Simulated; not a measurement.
Results of a calculation; reference values are marked as such.
All-electron atom: Kr2+ in [Ar] 3d10 4s2 4p3.75 5s0.25 (fractional occupations, a model configuration). Code: a radial shooting solver on a logarithmic mesh with Libxc functionals. Model: non-relativistic Kohn-Sham, PBE, spin-polarised, spherical densities, point nucleus; open shells are filled with parallel spins first.

X-ray form factor f0, the Fourier transform of the density (f0(0) = 34):

sin(theta)/lambda (1/angstrom)  f0 (electrons)
0.05                                    33.487
0.1                                     32.130
0.15                                    30.299
0.2                                     28.304
0.25                                    26.344
0.3                                     24.525
0.4                                     21.405
0.5                                     18.802
0.6                                     16.489
0.8                                     12.542
1                                        9.669
1.25                                     7.494
1.5                                      6.312
2                                        4.980

Cost: the calculation behind this took 0.26 s of wall time on one thread (processor not recorded).
